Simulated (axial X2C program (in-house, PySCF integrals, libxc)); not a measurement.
Spin–orbit effects along a row: molecules with Li (ions), PBE0

Computed with an in-house all-electron X2C program for linear molecules (integrals from PySCF), spin-free (one-electron X2C) or two-component (2c: spin–orbit coupling with atomic mean-field Coulomb and Gaunt terms, which also bring small scalar terms), in Dyall basis sets with cores contracted in-house; open shells are unrestricted.

Basis sets: At dyall-acv3z, Au dyall-acv3z, Ba dyall-av3z, Li dyall-av3z, Pb dyall-acv3z, W dyall-acv3z.

```csv
molecule,spin-free state,Re (Å),ωe (cm⁻¹),De (eV),2c state,Re 2c (Å),ωe 2c (cm⁻¹),De 2c (eV)
LiBa⁻,"M_S = 0, Λ = 0",3.979,149.2,0.69,Ω = 0,3.975,149.4,0.69
LiW⁻,"M_S = 3, Λ = 0",2.783,263.0,1.16,Ω = 3,2.779,262.7,1.17
LiAu⁻,"M_S = 1/2, Λ = 0",2.427,343.7,1.36,Ω = 1/2,2.424,343.6,1.36
LiPb⁻,"M_S = 2, Λ = 0",2.850,232.1,n/a,Ω = 1,2.794,262.0,n/a
LiAt⁻,"M_S = 1/2, Λ = 0",2.641,336.5,1.20,Ω = 1/2,2.663,323.4,1.17
```

Fragments in 2c: Ba + Li-, W- + Li, Au- + Li, Pb- + Li, At- + Li. Each entry is the lowest single determinant of a limited PBE0 search at one distance. De goes to single-determinant-based atoms at the same level (for ions the charge split of lowest energy) and is withheld (n/a) where an atom does not fit its ground term or J level. Main or longest-lived isotopes. One determinant is a doubtful description, or other states lie close, for LiBa⁻, LiW⁻, LiPb⁻; these need not be ground states, and all values refer to the states named. Some open-shell Ω = 0 determinants are out of reach, so the Ω given for LiW⁻, LiPb⁻ need not be the lowest component. With several unpaired electrons the Ω given is that of one determinant, not necessarily of the lowest component. The functionals have no current term, which raises determinants with orbital currents. The lowest determinant changes configuration between the Hamiltonians for LiPb⁻, so two states are compared there.

Cost: 10 timed runs behind this (inputs of 2 atoms) took 5.6 to 31 s of wall time each (median 9.3 s), on one thread of various Arm Neoverse processors. The hosts were shared with other jobs, which can slow a run.
